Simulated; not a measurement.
Input (PBE0/def2-QZVPP):
A basis named .json is the Basis Set Exchange file of that set.

Input:
```yaml
crystal:
  periodic: [false, false, false]
  atoms:
    - {symbol: C, position_ang: [-1.89185632, 0.75683520, 0.07922877]}
    - {symbol: C, position_ang: [-0.96048447, -0.33597314, 0.44821360]}
    - {symbol: C, position_ang: [0.28389013, -0.15875099, 1.24398250]}
    - {symbol: C, position_ang: [1.55818684, 0.03541040, 0.42440364]}
    - {symbol: Cl, position_ang: [1.51031136, 1.55951354, -0.54515377]}
    - {symbol: Cl, position_ang: [-1.05574708, -1.78998364, -0.49517011]}
    - {symbol: H, position_ang: [-1.62229510, 1.21193656, -0.88244078]}
    - {symbol: H, position_ang: [-2.91779111, 0.39229070, -0.00682336]}
    - {symbol: H, position_ang: [-1.86032550, 1.54452719, 0.83338742]}
    - {symbol: H, position_ang: [0.45227840, -1.04396865, 1.86916049]}
    - {symbol: H, position_ang: [0.15604136, 0.69486478, 1.91287258]}
    - {symbol: H, position_ang: [1.69597272, -0.77558598, -0.28567908]}
    - {symbol: H, position_ang: [2.43010958, 0.10879841, 1.07005743]}
basis:
  gaussian:
    orbitals: def2-QZVPP.json
hamiltonian:
  xc: {name: PBE0}
magnetization: {spin_polarized: true, initial_magnetization: 1}
```

End of the output:

```
integrals: 1.22 GiB planned
1862 factors; their error is unknown
0.77 GiB of the device are held for the grids
5.54 GiB of device memory are held for the factors and their scratch space
mean field: 8.19 GiB planned
mean field evaluation 1: about -29284.0932 eV, gradient 5.1e1 eV
mean field evaluation 2: about -29271.7151 eV, gradient 7.0e1 eV
mean field evaluation 4: about -29296.3328 eV, gradient 4.4e0 eV
mean field evaluation 8: about -29296.4169 eV, gradient 2.1e-1 eV
mean field evaluation 16: about -29296.4428 eV, gradient 1.1e-3 eV
mean field -29296.44275493 eV, -1076.6244134014 hartree, gradient 4.6e-5 eV, S^2 0.755786; 0 other end points of the search recorded, 0 dependent functions left out
reference -29296.44279440 eV, -1076.6244148519 hartree; 33, 32 occupied and 545, 546 virtual orbitals, 1862 factors
Total energy: -29296.44279440 eV, -1076.6244148519 hartree
```
